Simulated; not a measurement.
Task: Species: Lr XIV. Configuration: [Rn] 5f4. All-electron calculation, non-relativistic Kohn-Sham, LB94 model potential, spin-polarised, spherical densities, point nucleus; open shells are filled with parallel spins first (spin-orbit coupling, left out, can overturn this in heavy ions); relativity is left out, which matters for an element this heavy. Program: a radial shooting solver on a logarithmic mesh with Libxc functionals. Some entries of the table are withheld. Estimate them.

| orbital | occ. | eigenvalue (eV) | r(max) (bohr) | <r> (bohr) |
|---|---|---|---|---|
| 1s down | 1 | -127560.1 | 0.009744 | 0.01466 |
| 1s up | 1 | -127560.1 | 0.009744 | 0.01466 |
| 2s down | 1 | -22893.28 | 0.05253 | 0.06109 |
| 2s up | 1 | -22893.22 | 0.05253 | 0.06109 |
| 2p down | 3 | -22251.20 | 0.04059 | 0.05143 |
| 2p up | 3 | -22251.16 | 0.04059 | 0.05143 |
| 3s up | 1 | -6211.276 | 0.1409 | 0.1507 |
| 3s down | 1 | -6210.591 | 0.1409 | 0.1507 |
| 3p up | 3 | -5887.078 | 0.1317 | 0.1425 |
| 3p down | 3 | -5886.503 | 0.1317 | 0.1424 |
| 3d up | 5 | -5278.718 | 0.1021 | 0.1229 |
| 3d down | 5 | -5278.408 | 0.1021 | 0.1228 |
| 4s up | 1 | -1874.724 | 0.3031 | 0.3151 |
| 4s down | 1 | -1874.582 | 0.3032 | 0.3152 |
| 4p up | 3 | -1718.264 | 0.2988 | 0.3126 |
| 4p down | 3 | -1718.071 | 0.2989 | 0.3127 |
| 4d up | 5 | -1424.556 | 0.2849 | 0.3048 |
| 4d down | 5 | -1424.215 | 0.2850 | 0.3049 |
| 4f up | 7 | -1013.827 | 0.2355 | 0.2842 |
| 4f down | 7 | -1013.176 | 0.2356 | 0.2844 |
| 5s up | 1 | -626.6619 | 0.5996 | 0.6194 |
| 5s down | 1 | -624.9721 | 0.5990 | 0.6183 |
| 5p up | 3 | -560.3818 | 0.6110 | 0.6355 |
| 5p down | 3 | -558.5609 | 0.6103 | 0.6341 |
| 5d up | 5 | -440.6864 | 0.6358 | 0.6729 |
| 5d down | 5 | -438.6103 | 0.6347 | 0.6711 |
| 5f up | 4 | (1) | 0.6869 | 0.7594 |
| 5f down | 0 | (2) | 0.6846 | 0.7570 |
| 6s up | 1 | -266.8393 | 1.147 | 1.176 |
| 6s down | 1 | -264.3593 | 1.150 | 1.181 |
| 6p up | 3 | (3) | 1.201 | 1.236 |
| 6p down | 3 | (4) | 1.205 | 1.243 |

Result: 
(1) 5f up eigenvalue (eV): -289.4888
(2) 5f down eigenvalue (eV): -287.0689
(3) 6p up eigenvalue (eV): -241.0934
(4) 6p down eigenvalue (eV): -238.8570

Run time: the run behind this needed 0.25 s of wall time on one thread (processor not recorded).
